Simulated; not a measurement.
Results of a calculation; reference values are marked as such.
All-electron atom: Ra III in [Rn]. Code: a radial shooting solver on a logarithmic mesh with Libxc functionals. Model: Dirac Kohn-Sham, LDA (Slater exchange, Perdew-Wang correlation), spin-unpolarised, spherical densities, finite nucleus; Fermi nuclear charge, rms radius 5.7211 fm.

Normalised radial functions P(r) = r R(r) (large component), r in bohr:

```
   r/bohr * 6p3/2 (the largest magnitude, 0.798, reaches the edge; | marks zero)
 0.002534                             *
 0.003406                             *
 0.004617                             *
 0.006207                             |*
 0.008345                             |*
  0.01122                             | *
  0.01521                             |  *
  0.02044                             |   *
  0.02749                             |    *
  0.03695                             |    *
  0.05008                             |  *
  0.06733                             *
  0.09053                        *    |
   0.1217                      *      |
    0.165                          *  |
   0.2218                             |    *
   0.2982                             |        *
   0.4009                             |  *
    0.539                    *        |
   0.7305               *             |
   0.9821                           * |
     1.32                             |                *
    1.775                             |                          *
    2.406                             |                      *
    3.235                             |            *
    4.349                             |   *
    5.847                             |*
```

6p3/2: eigenvalue -27.287 eV, 4 radial nodes at r = 0.0658, 0.186, 0.431, 1.01 bohr, <r> = 2.13 bohr, 90 % of the charge inside 3.08 bohr.

Cost: the run behind this took 0.19 s of wall time on one thread (processor not recorded).
